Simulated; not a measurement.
## Ligand exchange: AuCl + C3H7Cl → AuH + C3H6Cl2

Species: AuCl (gold monochloride), singlet; C3H7Cl `CC(C)Cl`, singlet; AuH, singlet; C3H6Cl2 (2,2-dichloropropane) `CC(C)(Cl)Cl`, singlet. The partners trade Cl for H: Au–Cl and C–H bonds give way to Au–H and C–Cl.

Shapes, held fixed at every level: PBE0-D4/def2-TZVP. Programs: an electronic-structure code. The zero-point and thermal change to 298 K, harmonic and unscaled (PBE0-D4/def2-TZVP), is -12.5 kJ/mol.

```json
{"level": "PBE-D4/def2-TZVPP", "kind": "GGA", "ΔH(298 K) (kJ/mol)": "+41.8", "less CCSD(T)/def2-TZVPP": "-7.7", "core time (sum over the molecules)": "23 s"}
{"level": "r2SCAN-D4/def2-TZVPP", "kind": "meta-GGA", "ΔH(298 K) (kJ/mol)": "+46.3", "less CCSD(T)/def2-TZVPP": "-3.2", "core time (sum over the molecules)": "45 s"}
{"level": "BHLYP-D4/def2-TZVPP", "kind": "global hybrid", "ΔH(298 K) (kJ/mol)": "+79.1", "less CCSD(T)/def2-TZVPP": "+29.6", "core time (sum over the molecules)": "26 s"}
{"level": "PBE0-D4/def2-TZVPP", "kind": "global hybrid", "ΔH(298 K) (kJ/mol)": "+57.3", "less CCSD(T)/def2-TZVPP": "+7.8", "core time (sum over the molecules)": "26 s"}
{"level": "r2SCAN0-D4/def2-TZVPP", "kind": "global hybrid", "ΔH(298 K) (kJ/mol)": "+57.5", "less CCSD(T)/def2-TZVPP": "+8.0", "core time (sum over the molecules)": "46 s"}
{"level": "wB97X-V/def2-TZVPP", "kind": "range-separated hybrid", "ΔH(298 K) (kJ/mol)": "+70.1", "less CCSD(T)/def2-TZVPP": "+20.6", "core time (sum over the molecules)": "63 s"}
{"level": "CCSD/def2-SVP", "kind": "coupled cluster or CI", "ΔH(298 K) (kJ/mol)": "+45.0", "less CCSD(T)/def2-TZVPP": "-4.5", "core time (sum over the molecules)": "–"}
{"level": "CCSD(T)/def2-TZVPP", "kind": "coupled cluster or CI", "ΔH(298 K) (kJ/mol)": "+49.5", "less CCSD(T)/def2-TZVPP": "0.0", "core time (sum over the molecules)": "26 min"}
```

The highest level, CCSD(T)/def2-TZVPP, gives ΔH(298 K) = +49.5 kJ/mol; the levels span +41.8 to +79.1. The column of differences is taken from that level and isn't an error. No measured value is set beside it here. T1 is large for AuCl, AuH, so single-reference values are less sure there. For atoms past krypton def2 sets carry core potentials with scalar relativity. Correlated rows may include outer-core shells of Au, which these sets cover unevenly. Core time is wall time times threads, on shared x86 and Arm servers, and rough.

Run times: 36 timed runs behind this (inputs of 2 to 11 atoms) took 0.71 s to 6.8 min of wall time each (median 3.6 s), on 2 to 4 threads of AMD EPYC 7R13 or Arm Neoverse V1. Among them: PBE-D4/def2-TZVPP single point (4 runs), 0.71 to 3.8 s each; PBE0-D4/def2-TZVPP single point (4 runs), 0.81 to 4.1 s each; CCSD(T)/def2-SVP single point (4 runs), 0.76 to 5.5 s each; r2SCAN0-D4/def2-TZVPP single point (4 runs), 0.96 to 7 s each; wB97X-V/def2-TZVPP single point (4 runs), 1.6 to 11 s each; CCSD(T)/def2-TZVPP single point (4 runs), 1.6 s to 6.8 min each. Each time covers all that its run computed. The hosts were shared, so the times are rough. The program was a development build.
